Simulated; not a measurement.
Reactions of CH₃ClOSn (`C[O][Sn][Cl]`).

Computed with an electronic-structure code on PBE0-D4/def2-TZVP structures; ΔE is electronic, products minus reactants. CBS: MP2 limit from def2 TZ/QZ plus the TZ coupled-cluster correction, frozen cores. This one scheme is used for every species. DFT in def2-TZVPP. def2 core potentials past Kr. For Cd, Ge, Sn outer-core shells are correlated without core-valence functions, which leaves a few kJ/mol of doubt a bond. Scalar relativity is left out up to krypton. One conformer a species, not always the lowest.

| reaction | CCSD/CBS(def2) (eV) | r2SCAN-D4 (eV) |
| --- | --- | --- |
| `C[O][Sn][Cl]` + `F[CH2][GeH3]` → `C[O][Sn][F]` + `Cl[CH2][GeH3]` | -0.11 | -0.04 |
| `C[O][Sn][Cl]` + `O[SiH2][O][GeH3]` → `CO[SiH2][O][GeH3]` + `[OH][Sn][Cl]` | 0.13 | 0.14 |
| `C[O][Sn][Cl]` + `CNC` → `C[N](C)[Sn][Cl]` + CH₃OH | 0.22 | 0.23 |
| `C[O][Sn][Cl]` + `[OH][Cd][Cl]` → `C[O][Cd][Cl]` + `[OH][Sn][Cl]` | 0.22 | 0.19 |
| `C[O][Sn][Cl]` + `CSBO[SiH3]` → `C[O][Sn][S]C` + `[SiH3]OBCl` | 0.42 | 0.43 |
| `C[O][Sn][Cl]` + `CC(C)O[SiH3]` → `CC(C)[O][Sn][Cl]` + `CO[SiH3]` | 0.03 | 0.04 |
| `C[O][Sn][Cl]` + `O[Si](F)(F)[SiH3]` → `C[O][Sn][OH]` + `F[Si](F)([SiH3])Cl` | 0.94 | 0.90 |
| `C[O][Sn][Cl]` + H₂O → `[OH][Sn][Cl]` + CH₃OH | 0.14 | 0.12 |

**Question.** Give the CCSD(T)/CBS values in the same order. (An estimate is asked.)

**Answer.** The program gave: -0.13, 0.15, 0.18, 0.23, 0.41, 0.02, 0.91, 0.16 eV.

Largest T1 diagnostic: 0.017, for `C[O][Sn][F]`.

Wall times of runs on species here (3 to 15 atoms): PBE0-D4/def2-TZVPP single point (22 runs), 0.2 to 7 s each on 2 to 4 threads, plus one NVIDIA H100 GPU for 2 of the runs; PBE0-D4/def2-TZVP vibrational analysis (19 runs), 0.8 s to 4.1 min each on 2 to 4 threads, plus one NVIDIA H100 GPU for one of the runs. They ran on various AMD EPYC, Arm Neoverse and Intel Xeon processors (where recorded). Some hosts and some GPUs were shared, and the program was a development build.
